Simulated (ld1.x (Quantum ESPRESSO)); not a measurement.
An all-electron radial function and its pseudo partner (einsteinium)

Columns: radius, all-electron u(r) and pseudo u(r) of the 6s shell (level -60.15 eV) of einsteinium in the configuration [Xe] 4f14 5d10 5f11 6s2 6p6 6d0 7s1 7p1; Wu–Cohen, scalar-relativistic, PAW scheme, ld1.x (Quantum ESPRESSO) 7.5.

```tsv
r (bohr)	all-electron	pseudo
0.230	-0.4115	-0.5809
0.460	0.5935	-1.0417
0.690	-0.0687	-1.3025
0.920	-0.8463	-1.3467
1.150	-1.0741	-1.2188
1.380	-0.9712	-0.9984
1.610	-0.7613	-0.7626
1.840	-0.5537	-0.5537
2.070	-0.3851	-0.3851
2.300	-0.2601	-0.2601
2.530	-0.1723	-0.1723
2.760	-0.1125	-0.1125
2.990	-0.0727	-0.0727
3.220	-0.0466	-0.0466
3.450	-0.0298	-0.0298
3.680	-0.0189	-0.0189
3.910	-0.0120	-0.0120
4.140	-0.0076	-0.0076
4.370	-0.0048	-0.0048
4.600	-0.0030	-0.0030
4.830	-0.0019	-0.0019
5.060	-0.0012	-0.0012
5.290	-0.0007	-0.0007
5.520	-0.0005	-0.0005
5.750	-0.0003	-0.0003
5.980	-0.0002	-0.0002
```

(1) How many radial nodes do the two functions have?

(2) At about which radius was the pseudo-wave matched?

(3) Is the pseudo-wave norm-conserving?

## Answers

(1) The all-electron 6s function has n − l − 1 = 5 (the table is too coarse to show those close to the nucleus); the pseudo-wave has 0, since the states of the same l below it are removed with the core.

(2) 1.75 bohr, where the columns begin to agree (steps of 0.23 bohr).

(3) No, it belongs to a PAW set: the norm inside the radius is not constrained, and the difference is carried by the augmentation charge.

Time and hardware: the calculation behind this took 2.8 s (wall time) on one thread (processor not recorded).
